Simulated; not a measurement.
Reactions of C2H9NSi2 (`C=C(N)[SiH2][SiH3]`).

Program: an electronic-structure code. Geometries: PBE0-D4/def2-TZVP. ΔE: electronic, gas phase. CCSD(T)/CBS is the MP2 limit (def2-TZVPP, def2-QZVPP) plus CCSD(T) − MP2 in def2-TZVPP, frozen cores. This one scheme is used for every species. DFT in def2-TZVPP. For Ge, Sc outer-core shells are correlated without core-valence functions, which leaves a few kJ/mol of doubt a bond. Scalar relativity is left out up to krypton. Each species was taken in one conformer, which may not be the lowest.

```json
{"reaction": "`C=C(N)[SiH2][SiH3]` + `[OH][Sc]([F])[Cl]` → `[F][Sc]([Cl])[O][SiH3]` + `C=C(N)[SiH3]`", "CCSD(T)/CBS(def2) (kJ/mol)": "-108"}
{"reaction": "`C=C(N)[SiH2][SiH3]` + `O[Si]O` → `O[Si]O[SiH3]` + `C=C(N)[SiH3]`", "CCSD(T)/CBS(def2) (kJ/mol)": "-94"}
{"reaction": "`C=C(N)[SiH2][SiH3]` + `[NH2][GeH2][OH]` → `[OH][GeH2][NH][SiH3]` + `C=C(N)[SiH3]`", "CCSD(T)/CBS(def2) (kJ/mol)": "?"}
{"reaction": "`C=C(N)[SiH2][SiH3]` + `C=COC=C` → `C=CO[SiH2][SiH3]` + `C=CC(=C)N`", "CCSD(T)/CBS(def2) (kJ/mol)": "-134"}
{"reaction": "`C=C(N)[SiH2][SiH3]` + H₂ → `C=C[SiH2][SiH3]` + NH₃", "CCSD(T)/CBS(def2) (kJ/mol)": "?"}
{"reaction": "`C=C(N)[SiH2][SiH3]` + `CO[SiH](O)Cl` → `CO[SiH](Cl)O[SiH3]` + `C=C(N)[SiH3]`", "CCSD(T)/CBS(def2) (kJ/mol)": "-102"}
{"reaction": "`C=C(N)[SiH2][SiH3]` + `O=C[SiH](O)Cl` → `O=C[SiH](Cl)O[SiH3]` + `C=C(N)[SiH3]`", "CCSD(T)/CBS(def2) (kJ/mol)": "-101"}
{"reaction": "`C=C(N)[SiH2][SiH3]` + NH₃ → `C=C(N)N` + `[SiH3][SiH3]`", "CCSD(T)/CBS(def2) (kJ/mol)": "?"}
{"reaction": "`C=C(N)[SiH2][SiH3]` + `C=C(O)Cl` → `C=C(Cl)O[SiH3]` + `C=C(N)[SiH3]`", "CCSD(T)/CBS(def2) (kJ/mol)": "-85"}
{"reaction": "`C=C(N)[SiH2][SiH3]` + `FCN[SiH3]` → `FCN[SiH2][SiH3]` + `C=C(N)[SiH3]`", "CCSD(T)/CBS(def2) (kJ/mol)": "5"}
```

Question: Fill in the missing values. (Estimate.)

Answer: The calculation gave: `C=C(N)[SiH2][SiH3]` + `[NH2][GeH2][OH]` → `[OH][GeH2][NH][SiH3]` + `C=C(N)[SiH3]`: -61.1 kJ/mol; `C=C(N)[SiH2][SiH3]` + H₂ → `C=C[SiH2][SiH3]` + NH₃: -69.5 kJ/mol; `C=C(N)[SiH2][SiH3]` + NH₃ → `C=C(N)N` + `[SiH3][SiH3]`: +28.4 kJ/mol.

Largest T1 diagnostic: 0.016, for `[OH][Sc]([F])[Cl]`.

Wall times of runs on species here (2 to 14 atoms): PBE0-D4/def2-TZVPP single point (24 runs), 0.05 to 11 s each on 2 to 4 threads, plus one NVIDIA H100 GPU for one of the runs; PBE0-D4/def2-TZVP vibrational analysis (19 runs), 0.15 s to 3.8 min each on 2 to 4 threads, plus one NVIDIA H100 GPU for one of the runs. They ran on various AMD EPYC, Arm Neoverse and Intel Xeon processors (where recorded). Some hosts and some GPUs were shared, and the program was a development build.
